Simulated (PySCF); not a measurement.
# Distorted geometries of [Ra(BH4)]+

[Ra(BH4)]+ (singlet). PySCF 2.14.0, RKS BP86, Ra CRENBL with ECP78, B def2-SVP, H def2-SVP; non-relativistic Hamiltonian with scalar-relativistic core potentials where named; density fitting; no spin-orbit coupling. Relaxed geometry:

```xyz
6

Ra    0.0000    0.0000   -0.0747
B     0.0000    0.0000    2.6576
H     0.0000    0.0000    3.8694
H     1.1742    0.0000    2.1786
H    -0.5871    1.0168    2.1786
H    -0.5870   -1.0169    2.1786
```

Q: Order these distorted geometries by energy above the relaxed one, lowest first.
A.
```xyz
6

Ra    0.0663    0.1825    0.0587
B     0.2546    0.2559    2.6760
H    -0.0461   -0.1664    4.0563
H     0.9481   -0.1957    1.8864
H    -0.5472    0.9804    2.1522
H    -0.6756   -1.0567    2.1584
```
B.
```xyz
6

Ra    0.0035    0.0661   -0.0942
B    -0.0332   -0.1180    2.5907
H     0.0455    0.0025    3.7636
H     1.1644    0.0450    2.2648
H    -0.6914    1.1780    2.2592
H    -0.4888   -1.1736    2.2040
```
C.
```xyz
6

Ra   -0.1741    0.0610   -0.0662
B     0.0453   -0.0420    2.5366
H    -0.0224   -0.0484    4.0387
H     1.1818    0.0382    2.1466
H    -0.4675    1.0191    2.2103
H    -0.5631   -1.0279    2.1220
```

A: B (0.53 eV), C (0.75 eV), A (2.60 eV).

Q: Which forces (eV/Å) act in the one that lies 2.60 eV up?

A: 
```
Ra  -0.95 -0.06 -3.29
B   -3.94 -3.44  4.64
H    1.33  1.35 -2.91
H    3.04 -0.56  0.97
H   -0.29  1.24  0.39
H    0.81  1.48  0.20
```
Forces carry noise of the integration grid, about 0.01 to 0.03 eV/Å.

No frequency check is given that shows the relaxed geometry to be a minimum.

Timing: 4 timed runs behind this (inputs of 6 atoms) took 1.5 to 15 s of wall time each, on 2 threads of Arm Neoverse V1. The hosts were shared with other jobs, which can slow a run.
